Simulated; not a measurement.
Species: Lv. Configuration: [Rn] 5f14 6d10 7s2 7p4 (a chosen configuration; the ground configuration is not known).

All-electron calculation, Dirac Kohn-Sham, PBE, spin-unpolarised, spherical densities, point nucleus; open shells fill j = l - 1/2 first. Program: a radial shooting solver on a logarithmic mesh with Libxc functionals.

Energy parts (eV):
total: -1429022.34
kinetic: 2220516.49
electron-nucleus: -4128717.39
Hartree: 499935.25
exchange-correlation: -20756.68

Orbitals (lengths in bohr, moments of r in powers of bohr; r(max) is where P^2 peaks):
| orbital | occ. | eigenvalue (eV) | r(max) |
|---|---|---|---|
| 1s1/2 | 2 | -213582.9 | 0.004631 |
| 2s1/2 | 2 | -44241.05 | 0.03183 |
| 2p1/2 | 2 | -42836.60 | 0.02022 |
| 2p3/2 | 4 | -29386.08 | 0.03315 |
| 3s1/2 | 2 | -11945.38 | 0.09267 |
| 3p1/2 | 2 | -11338.61 | 0.08425 |
| 3p3/2 | 4 | -8060.515 | 0.1092 |
| 3d3/2 | 4 | -7251.424 | 0.08222 |
| 3d5/2 | 6 | -6725.536 | 0.08811 |
| 4s1/2 | 2 | -3479.327 | 0.2060 |
| 4p1/2 | 2 | -3195.311 | 0.2009 |
| 4p3/2 | 4 | -2249.838 | 0.2461 |
| 4d3/2 | 4 | -1852.948 | 0.2321 |
| 4d5/2 | 6 | -1708.635 | 0.2432 |
| 4f5/2 | 6 | -1189.321 | 0.1977 |
| 4f7/2 | 8 | -1146.368 | 0.2024 |
| 5s1/2 | 2 | -940.9964 | 0.4090 |
| 5p1/2 | 2 | -815.1322 | 0.4129 |
| 5p3/2 | 4 | -537.4043 | 0.4964 |
| 5d3/2 | 4 | -367.3325 | 0.5100 |
| 5d5/2 | 6 | -329.6076 | 0.5324 |
| 6s1/2 | 2 | -190.3743 | 0.7977 |
| 6p1/2 | 2 | -143.4618 | 0.8343 |
| 5f5/2 | 6 | -126.5942 | 0.5622 |
| 5f7/2 | 8 | -118.0845 | 0.5739 |
| 6p3/2 | 4 | -80.0413 | 1.024 |
| 6d3/2 | 4 | -27.7977 | 1.183 |
| 6d5/2 | 6 | -22.2791 | 1.252 |
| 7s1/2 | 2 | -20.5824 | 1.738 |
| 7p1/2 | 2 | -9.7636 | 1.989 |
| 7p3/2 | 2 | -3.5569 | 2.760 |

The highest occupied level is 7p3/2 at -3.557 eV. Summed over all electrons, <r^2> = 95.92 bohr^2, which gives a Langevin (diamagnetic) susceptibility term of -76 x 10^-6 cm^3/mol.

The calculation behind this took 5.8 s of wall time on one thread (processor not recorded).
